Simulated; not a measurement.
Species: Ba+. Configuration: [Kr] 4d10 5p6 6s1 5d2 (not the ground configuration). Method: scalar-relativistic Kohn-Sham, exchange-only r2SCAN, spin-unpolarised, spherical densities, finite nucleus; meta-GGA in the generalised Kohn-Sham scheme; Fermi nuclear charge, rms radius 4.8378 fm; computed with a radial shooting solver on a logarithmic mesh with Libxc functionals.

Local quantities along the radius. ELF = 1/(1 + alpha^2) is the electron localisation function; alpha = (tau - tau_W)/tau_unif compares the Pauli kinetic energy density with that of the uniform gas. tau is taken from the large components.

r (bohr),ELF,alpha
0.002278,0.999,0.02646
0.003112,0.999,0.02974
0.004251,0.999,0.03548
0.005808,0.998,0.04565
0.007871,0.996,0.06409
0.01075,0.990,0.1026
0.01469,0.965,0.1914
0.02007,0.852,0.4165
0.02742,0.531,0.9403
0.03746,0.322,1.452
0.05117,0.478,1.046
0.06991,0.724,0.6171
0.09551,0.685,0.6776
0.1305,0.366,1.317
0.1782,0.464,1.075
0.2435,0.751,0.5760
0.33,0.577,0.8557
0.4509,0.199,2.004
0.616,0.720,0.6229
0.8415,0.696,0.6606
1.15,0.228,1.841
1.571,0.407,1.206
2.146,0.544,0.9156
2.931,0.216,1.903
4.005,0.175,2.174
5.471,0.242,1.771
7.474,0.097,3.050
10.21,0.006,13.42

On this mesh the ELF has minima near r = 0.037, 0.15, 0.45, 1.3, 3.4 bohr, which separate the shells, and maxima near 0.081 (0.75), 0.24 (0.75), 0.72 (0.78), 1.8 (0.58), 5.5 (0.24).

The run behind this took 0.14 s (wall time) on one thread of Arm Neoverse N1. The host was shared, so the time is rough.
